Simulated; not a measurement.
Cf4+, 94 electrons, occupied as [Rn] 5f7 6f1 (not the ground configuration). Method: scalar-relativistic Kohn-Sham, BP86, spin-polarised, spherical densities, finite nucleus; open shells are filled with parallel spins first (spin-orbit coupling, left out, can overturn this in heavy ions); Fermi nuclear charge, rms radius 5.84 fm (estimated from 0.836 A^(1/3) + 0.57 fm); computed with a radial shooting solver on a logarithmic mesh with Libxc functionals.

Local quantities along the radius. ELF = 1/(1 + alpha^2) is the electron localisation function; alpha = (tau - tau_W)/tau_unif compares the Pauli kinetic energy density with that of the uniform gas (summed over spins); 4 pi r^2 rho is in e/bohr; r v_xc is r times the local exchange-correlation potential of spin up (hartree bohr); s = |grad rho|/(2 (3 pi^2)^(1/3) rho^(4/3)) is the reduced gradient. tau is taken from the large components.

r (bohr)    ELF    alpha  4 pi r^2 rho   r v_xc       s
0.001131  1.000  0.02155         35.91  -0.1917  0.8949
0.001558  0.999  0.02676         51.69  -0.2255  0.7909
0.002146  0.999  0.03521         71.95  -0.2671  0.7215
0.002931  0.998  0.04950         95.10  -0.3146  0.6839
0.004037  0.994  0.07734         119.3  -0.3682  0.6744
0.005559  0.982   0.1366         138.1  -0.4223  0.6931
0.007656  0.929   0.2773         144.7  -0.4699  0.7333
0.01046   0.729   0.6093         137.6  -0.5043  0.7577
0.0144    0.406    1.209         126.6  -0.5315  0.6572
0.01983   0.362    1.329         134.3  -0.5833  0.3962
0.0271    0.603   0.8107         168.4  -0.7259  0.2821
0.03732   0.747   0.5817         196.2  -0.8608  0.3690
0.05139   0.564   0.8788         176.6  -0.9005  0.4752
0.07077   0.353    1.355         156.1  -0.9179  0.3080
0.09668   0.618   0.7857         185.4   -1.152  0.2151
0.1331    0.641   0.7479         171.6   -1.245  0.4050
0.1834    0.315    1.475         121.7   -1.164  0.3055
0.2505    0.641   0.7481         140.6   -1.460  0.1894
0.345     0.626   0.7730         106.0   -1.461  0.4685
0.4751    0.305    1.510         53.01   -1.232  0.4026
0.6542    0.637   0.7546         46.30   -1.460  0.3230
0.8938    0.500    1.000         29.17   -1.428  0.5056
1.231     0.500   0.9999         15.99   -1.331  0.5332
1.695     0.570   0.8679         7.175   -1.134  0.8989
2.316     0.124    2.661         1.699  -0.7855   1.766
3.189     0.019    7.094        0.4517  -0.6409   1.361
4.392     0.019    7.108        0.2321  -0.6288   1.927
6.048     0.003    17.27       0.04373  -0.3673   5.559
8.262     0.000    112.5      0.001927  -0.2402   22.03

On this mesh the ELF has minima near r = 0.017, 0.071, 0.18, 0.48, 1.0 bohr, which separate the shells, and maxima near 0.037 (0.75), 0.11 (0.70), 0.29 (0.71), 0.65 (0.64), 1.4 (0.58).

The run behind this took 0.5 s on one thread (processor not recorded).
